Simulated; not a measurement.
A set of 12 reactions (substitution), with CCSD(T)/CBS values in kJ/mol:

```
                                                                      reaction     ΔE
                                             `CCCN` + `C=N` → `C=NCC` + CH₃NH₂   16.0
                   `C=[N][SnH2][CH3]` + `C#CNCN` → `C#CN(C)CN` + `C=[N][SnH3]`   51.4
               `CC1CC1` + `F[SiH2]N[SiH2]Cl` → `CN([SiH2]F)[SiH2]Cl` + `C1CC1`   47.5
                                        `COCC(=N)O` + CH₃SH → `COCSC` + `N=CO`   14.4
                     `[F][AlH][CH2][SiH2]S` + HCl → `S[SiH2]CCl` + `[F][AlH2]`  126.7
`CC1CB1O` + `[OH][Ti]([SH])([Cl])[Cl]` → `C[O][Ti]([SH])([Cl])[Cl]` + `OB1CC1`   29.5
               `CC(C)(C)OC(C)(C)C` + `N=C(O)O` → `CN=C(O)O` + `CC(C)OC(C)(C)C`   19.7
                                                `OCCO` + `BS` → `BSCO` + CH₃OH   21.4
                                       `SCOBCl` + `C=C=N` → `C=C=NCS` + `OBCl`  -27.5
                                   `C/N=C(\C)N` + `CCBS` → `CCBSC` + `CC(=N)N`  -20.9
                            `BCCI` + `[F][GeH2][SH]` → `BC[S][GeH2][F]` + `CI`   12.3
                                       `NB(O)NCF` + `OBF` → `FBOCF` + `NB(N)O`   29.1
```

Program: an electronic-structure code. Geometries: PBE0-D4/def2-TZVP. ΔE: electronic, gas phase. CBS: MP2 limit from def2 TZ/QZ plus the TZ coupled-cluster correction, frozen cores. This one scheme is used for every species. DFT in def2-TZVPP. B3LYP here is the variant with VWN-RPA as its local correlation; programs differ in this. def2 core potentials past Kr. For Ge, I, Sn, Ti outer-core shells are correlated without core-valence functions, which leaves a few kJ/mol of doubt a bond. Scalar relativity is left out up to krypton. Each species was taken in one conformer, which may not be the lowest. Close contacts that the SMILES don't draw, and that count in the energies: S···Al 2.56 Å in `[F][AlH][CH2][SiH2]S`.

Task: Give the mean, mean absolute and largest difference (level minus CCSD(T)/CBS, kJ/mol) for: PBE-D4, r2SCAN-D4, B3LYP-D4, ωB97X-V, ωB97M-V, B2PLYP, r2SCAN, PBE0, CCSD/def2-TZVPP, CCSD(T)/def2-TZVPP, HF/def2-QZVPP, SCS-MP2/def2-QZVPP, MP2/CBS(def2), CCSD/CBS(def2). (Estimate.)

Result: The calculation gave: 
| level | mean | mean absolute | largest |
| --- | --- | --- | --- |
| PBE-D4 | -2.9 | 4.6 | -8.4 |
| r2SCAN-D4 | -0.9 | 3.0 | 8.9 |
| B3LYP-D4 | -3.6 | 4.5 | -8.1 |
| ωB97X-V | -1.3 | 3.2 | -9.5 |
| ωB97M-V | 0.1 | 2.0 | -6.6 |
| B2PLYP | -2.9 | 3.4 | -9.2 |
| r2SCAN | -1.1 | 3.1 | 7.8 |
| PBE0 | -1.7 | 2.5 | -12.4 |
| CCSD/def2-TZVPP | 0.6 | 2.9 | 6.1 |
| CCSD(T)/def2-TZVPP | 0.3 | 2.2 | -6.3 |
| HF/def2-QZVPP | -4.3 | 9.1 | -30.2 |
| SCS-MP2/def2-QZVPP | -1.7 | 1.9 | -6.6 |
| MP2/CBS(def2) | -0.1 | 2.7 | -6.9 |
| CCSD/CBS(def2) | 0.3 | 1.5 | -3.3 |

The largest T1 diagnostic in the set is 0.026, for `[OH][Ti]([SH])([Cl])[Cl]` (customary mark 0.02).

CCSD(T)/CBS is a level of theory with its own doubt, and the functionals carry their triple-zeta basis error, so these figures describe this set and don't rank the functionals.

Wall times of runs on species here (2 to 27 atoms): PBE-D4/def2-TZVPP single point (48 runs), 0.25 to 14 s each on 2 to 5 threads, plus one NVIDIA H100 GPU for 4 of the runs; B3LYP-D4/def2-TZVPP single point (48 runs), 0.25 to 8 s each on 2 to 5 threads, plus one NVIDIA H100 GPU for 4 of the runs; B97M-V/def2-TZVPP single point (34 runs), 0.7 to 17 s each on 2 to 5 threads, plus one NVIDIA H100 GPU for 2 of the runs; MP2/def2-QZVPP single point (35 runs), 4.9 to 43 s each on 2 to 5 threads, plus one NVIDIA H100 GPU for 4 of the runs; PBE0-D4/def2-TZVP relaxation (48 runs), 0.65 s to 2.9 min each on 2 to 5 threads, plus one NVIDIA H100 GPU for 4 of the runs; PBE0-D4/def2-TZVP vibrational analysis (32 runs), 1.5 s to 4.3 min each on 2 to 4 threads. They ran on various AMD EPYC, Arm Neoverse and Intel Xeon processors (where recorded). Some hosts and some GPUs were shared, so the times are rough. The program was a development build.
